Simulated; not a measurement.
Reactions of C₂H₈BFSi (`BC[SiH](C)F`).

Gas-phase electronic energies from the program, PBE0-D4/def2-TZVP geometries. CBS: MP2 limit from def2 TZ/QZ plus the TZ coupled-cluster correction, frozen cores. This one scheme is used for every species. For Ge outer-core shells are correlated without core-valence functions, which leaves a few kJ/mol of doubt a bond. Scalar relativity is left out up to krypton. Each species was taken in one conformer, which may not be the lowest. Close contacts that the SMILES don't draw, and that count in the energies: O···B 1.68 Å in `BCO`.

Order these by ΔE at CCSD(T)/CBS, lowest first. (Estimate.)
A. `BC[SiH](C)F` + `C[NH][GeH]([OH])[Cl]` → `C[NH][GeH]([Cl])[O]C` + `BC[SiH2]F`
B. `BC[SiH](C)F` + H₂O → `BCO` + `C[SiH2]F`
C. `BC[SiH](C)F` + HCl → `BC[SiH](F)Cl` + CH₄
D. `BC[SiH](C)F` + `C=C(O)S` → `C=C(O)SC` + `BC[SiH2]F`
E. `BC[SiH](C)F` → `BC(F)C[SiH3]`
F. `BC[SiH](C)F` + HCl → `C[SiH](F)CCl` + BH₃
G. `BC[SiH](C)F` + H–F → `C[SiH](F)CF` + BH₃

C (-25.2 kcal/mol), D (+13.3 kcal/mol), F (+23.9 kcal/mol), A (+26.4 kcal/mol), B (+30.7 kcal/mol), G (+35.6 kcal/mol), E (+72.4 kcal/mol).

Largest T1 diagnostic: 0.012, for `C=C(O)S`.

Wall-clock times of runs on species here: PBE0-D4/def2-TZVP vibrational analysis (11 runs), 0.8 s to 5.4 min each. They ran on 2 to 4 threads of various AMD EPYC and Arm Neoverse processors (where recorded). Some shared hosts; development build.
